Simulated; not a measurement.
Reaction (isomerisation): `[CH2]1[SiH2][SiH2][GeH2]1` → `[CH3][GeH]1[SiH2][SiH2]1`

Isolated molecules relaxed with PBE0-D4/def2-TZVP; ΔE leaves out vibrations. CCSD(T)/CBS is the MP2 limit (def2-TZVPP, def2-QZVPP) plus CCSD(T) − MP2 in def2-TZVPP, frozen cores. Functionals use def2-TZVPP. B3LYP here is the variant with VWN-RPA as its local correlation; programs differ in this. For Ge outer-core shells are correlated without core-valence functions, which leaves a few kJ/mol of doubt a bond. Scalar relativity is left out up to krypton.

`[CH2]1[SiH2][SiH2][GeH2]1`:

Z-matrix (Å, degrees):
```
Si
Si 1 2.349
Ge 1 2.926 2 52.7
C 1 1.892 2 91.0 3 19.9
H 1 1.491 2 109.2 3 -91.6
H 1 1.490 2 121.3 3 141.6
H 2 1.486 1 121.4 3 118.2
H 2 1.489 1 113.8 3 -107.6
H 3 1.540 1 106.1 2 -107.4
H 3 1.540 1 143.0 2 91.8
H 4 1.094 1 110.4 2 88.7
H 4 1.090 1 116.4 2 -147.1
```

`[CH3][GeH]1[SiH2][SiH2]1`:

```xyz
12

C    -1.254    0.892    1.468
Ge   -0.732    0.274   -0.313
Si    0.574   -1.700   -0.587
Si    1.539    0.378   -1.026
H    -1.428    1.968    1.451
H    -2.165    0.384    1.784
H    -0.459    0.672    2.180
H    -1.789    0.537   -1.396
H     0.279   -2.627   -1.708
H     1.028   -2.415    0.634
H     2.556    0.872   -0.062
H     1.853    0.763   -2.425
```

```json
{"level": "PBE-D4", "ΔE (kcal/mol)": "9.8", "difference from CCSD(T)/CBS": "-2.6"}
{"level": "r2SCAN-D4", "ΔE (kcal/mol)": "10.6", "difference from CCSD(T)/CBS": "-1.8"}
{"level": "PBE0-D4", "ΔE (kcal/mol)": "11.2", "difference from CCSD(T)/CBS": "-1.2"}
{"level": "B3LYP-D4", "ΔE (kcal/mol)": "11.9", "difference from CCSD(T)/CBS": "-0.5"}
{"level": "ωB97X-V", "ΔE (kcal/mol)": "13.2", "difference from CCSD(T)/CBS": "0.8"}
{"level": "ωB97M-V", "ΔE (kcal/mol)": "13.5", "difference from CCSD(T)/CBS": "1.1"}
{"level": "B2PLYP", "ΔE (kcal/mol)": "11.9", "difference from CCSD(T)/CBS": "-0.5"}
{"level": "PBE", "ΔE (kcal/mol)": "9.1", "difference from CCSD(T)/CBS": "-3.3"}
{"level": "r2SCAN", "ΔE (kcal/mol)": "10.5", "difference from CCSD(T)/CBS": "-1.9"}
{"level": "PBE0", "ΔE (kcal/mol)": "10.6", "difference from CCSD(T)/CBS": "-1.8"}
{"level": "B3LYP", "ΔE (kcal/mol)": "10.7", "difference from CCSD(T)/CBS": "-1.7"}
{"level": "HF/def2-TZVPP", "ΔE (kcal/mol)": "14.2", "difference from CCSD(T)/CBS": "1.8"}
{"level": "MP2/def2-TZVPP", "ΔE (kcal/mol)": "13.4", "difference from CCSD(T)/CBS": "1.0"}
{"level": "SCS-MP2/def2-TZVPP", "ΔE (kcal/mol)": "13.8", "difference from CCSD(T)/CBS": "1.4"}
{"level": "CCSD/def2-TZVPP", "ΔE (kcal/mol)": "13.1", "difference from CCSD(T)/CBS": "0.7"}
{"level": "CCSD(T)/def2-TZVPP", "ΔE (kcal/mol)": "12.7", "difference from CCSD(T)/CBS": "0.3"}
{"level": "HF/def2-QZVPP", "ΔE (kcal/mol)": "14.5", "difference from CCSD(T)/CBS": "2.1"}
{"level": "MP2/def2-QZVPP", "ΔE (kcal/mol)": "13.3", "difference from CCSD(T)/CBS": "0.9"}
{"level": "SCS-MP2/def2-QZVPP", "ΔE (kcal/mol)": "13.8", "difference from CCSD(T)/CBS": "1.4"}
{"level": "HF/CBS(def2)", "ΔE (kcal/mol)": "14.5", "difference from CCSD(T)/CBS": "2.1"}
{"level": "MP2/CBS(def2)", "ΔE (kcal/mol)": "13.1", "difference from CCSD(T)/CBS": "0.7"}
{"level": "CCSD/CBS(def2)", "ΔE (kcal/mol)": "12.8", "difference from CCSD(T)/CBS": "0.4"}
{"level": "CCSD(T)/CBS", "ΔE (kcal/mol)": "12.4", "difference from CCSD(T)/CBS": "0"}
```

Largest T1 diagnostic among the species: 0.012.

From PBE to PBE0 (25 % exact exchange), in def2-TZVPP and without D4, ΔE moves by +1.5 kcal/mol. The D4 term adds +1.2 kcal/mol with B3LYP and +0.6 kcal/mol with PBE0; it sums over pairs of atoms, weighted by their polarisabilities, and B3LYP, whose exchange is more repulsive, gets the larger term.

CCSD(T)/CBS has its own doubt, a few kJ/mol and more with outer-core shells, so smaller differences from it don't rank the levels.

Wall times of runs on species here (12 atoms): PBE-D4/def2-TZVPP single point (2 runs), 3.2 to 3.5 s each; r2SCAN-D4/def2-TZVPP single point (2 runs), 6 to 7.5 s each; wB97X-V/def2-TZVPP single point (2 runs), 11 to 12 s each; wB97M-V/def2-TZVPP single point (2 runs), 16 to 18 s each; PBE0-D4/def2-TZVP relaxation (2 runs), 35 to 90 s each; CCSD(T)/def2-TZVPP single point (2 runs), 3.8 to 4.1 min each. They ran on 4 threads of Arm Neoverse V1. The hosts were shared, so the times are rough. The program was a development build.
